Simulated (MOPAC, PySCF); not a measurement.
[Mo(OH)3(CH3)3], neutral singlet in the gas phase. 

Cartesian coordinates (Å):
```xyz
19

Mo     0.0738    -0.1779    -0.4565
O      1.7203     0.6418    -0.0790
H      2.1781     1.4526    -0.3661
O     -1.4894    -0.6610    -1.5335
H     -2.2816    -0.1353    -1.3086
O      0.7105    -1.5692    -1.5917
H      0.0278    -2.0503    -2.1063
C      0.1162    -1.2260     1.3982
H      1.1060    -1.7309     1.3266
H     -0.6844    -1.9933     1.3825
H      0.0550    -0.6272     2.3247
C     -1.6037     0.6495     0.7378
H     -1.0997     1.3358     1.4545
H     -2.1512    -0.1165     1.3215
H     -2.3338     1.2471     0.1522
C     -0.2769     1.8116    -1.2975
H     -1.3086     1.9818    -1.6549
H      0.4037     1.7891    -2.1804
H      0.0214     2.6332    -0.6162
```
Charge 0, multiplicity 1.

All levels are single points at this geometry (BP86-D3(BJ)/def2-SVP); Pople sets use spherical d functions. Orbital energies aren't observables, and empty levels follow the basis.

| level | HOMO (eV) | LUMO (eV) | gap (eV) | dipole (D) | vertical IE, Delta-SCF (eV) |
|---|---|---|---|---|---|
| B3LYP-D3(BJ)/def2-TZVP in PySCF | -7.13 | -2.89 | 4.23 | 1.57 | – |
| PBE-D3(BJ)/def2-TZVP in PySCF | -5.99 | -3.49 | 2.50 | 1.29 | – |
| TPSSh-D3(BJ)/def2-TZVP in PySCF | -6.58 | -3.09 | 3.48 | 1.43 | – |
| B3LYP/6-311+G** (LANL2DZ on Mo) in PySCF | -7.23 | -3.19 | 4.05 | 1.91 | – |
| B3LYP/6-31G* (LANL2DZ on Mo) in PySCF | -6.86 | -2.77 | 4.09 | 1.70 | 8.83 |
| B3LYP/LANL2DZ in PySCF | -7.05 | -2.98 | 4.07 | 2.23 | – |
| BP86/6-31G* (LANL2DZ on Mo) in PySCF | -5.82 | -3.43 | 2.38 | 1.43 | – |
| M06-2X/6-31G* (LANL2DZ on Mo) in PySCF | -8.47 | -1.68 | 6.79 | 2.01 | – |
| PBE/6-31G* (LANL2DZ on Mo) in PySCF | -5.71 | -3.33 | 2.38 | 1.43 | 8.42 |
| SVWN5/6-31G* (LANL2DZ on Mo) in PySCF | -5.82 | -3.47 | 2.35 | 1.51 | – |
| HF/6-31G* (LANL2DZ on Mo) in PySCF | -10.34 | 1.03 | 11.37 | 2.73 | – |
| PM6 in MOPAC | -9.19 | 0.97 | 10.16 | 1.41 | – |
| PM7 in MOPAC | -9.33 | 0.47 | 9.80 | 2.55 | – |
